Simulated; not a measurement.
A nudged elastic band was laid between two geometries of CH₄AlNS (8 atoms, charge 0, multiplicity 1).

All numbers below come from an electronic-structure code, RKS PBE-D4/6-31G*.

| Quantity | Value |
| --- | --- |
| movable images | 5 |
| climbing image | yes |
| spring | 5.0 eV/Å² |
| optimiser | quadratic models (default) |
| start path | through a guess of the saddle point |
| force threshold | 0.03 eV/Å |
| iteration limit | 60 |
| end points | relaxed |

First end point:

```xyz
8
Properties=species:S:1:pos:R:3
Al -0.181 1.958 -0.481
N -0.250 0.230 -0.084
C -0.191 -0.987 0.206
S 1.357 -1.857 0.528
H -0.077 2.338 -2.028
H -0.284 2.983 0.738
H -1.075 -1.650 0.295
H 0.793 -3.072 0.769
```

Last end point:

```xyz
8
Properties=species:S:1:pos:R:3
Al -0.073 1.758 -0.426
N -0.332 0.046 -0.046
C -0.530 -1.163 0.223
S 0.714 -2.408 0.609
H 0.141 2.131 -1.964
H -0.067 2.777 0.803
H -1.532 -1.636 0.257
H 1.772 -1.562 0.488
```

Problem. What changes between the two ends?

Solution. No bond is made or broken. The dihedral N2–C3–S4–H8 goes from -180 to 0°.

Problem. What energy profile does the band end with?

Solution. The forces met the threshold. The highest image is number 3 of 0 to 6, 0.33 eV above the first end and 0.36 eV above the last; the last end lies 0.04 eV below the first. A vibrational analysis at the climbing image gives one clearly imaginary mode, 353i cm⁻¹: a first-order saddle point.

```json
{"image": "0", "path coordinate (Å)": "0.00", "energy (eV)": "0.00", "dihedral N2–C3–S4–H8 (°)": "-180"}
{"image": "1", "path coordinate (Å)": "0.62", "energy (eV)": "0.05", "dihedral N2–C3–S4–H8 (°)": "-164"}
{"image": "2", "path coordinate (Å)": "1.24", "energy (eV)": "0.21", "dihedral N2–C3–S4–H8 (°)": "-130"}
{"image": "3", "path coordinate (Å)": "1.86", "energy (eV)": "0.33", "dihedral N2–C3–S4–H8 (°)": "-89"}
{"image": "4", "path coordinate (Å)": "2.39", "energy (eV)": "0.21", "dihedral N2–C3–S4–H8 (°)": "-52"}
{"image": "5", "path coordinate (Å)": "2.93", "energy (eV)": "0.01", "dihedral N2–C3–S4–H8 (°)": "-16"}
{"image": "6", "path coordinate (Å)": "3.46", "energy (eV)": "-0.04", "dihedral N2–C3–S4–H8 (°)": "0"}
```

Problem. What is the geometry of the highest image?

Solution. 
```xyz
8
Properties=species:S:1:pos:R:3
Al -0.068 1.822 -0.506
N -0.435 0.161 0.036
C -0.456 -1.012 0.457
S 1.048 -1.950 1.053
H 0.226 1.996 -2.063
H -0.179 2.965 0.600
H -1.378 -1.614 0.556
H 1.334 -2.425 -0.189
```

Problem. What are the harmonic wavenumbers there?

Solution. 353i, 62, 172, 267, 367, 536, 543, 641, 673, 708, 736, 925, 1283, 1800, 1906, 1924, 2612, 2990 cm⁻¹.

Run time: 6.2 min on 1 thread of Arm Neoverse V2, on a shared host, peak memory 0.12 GiB.
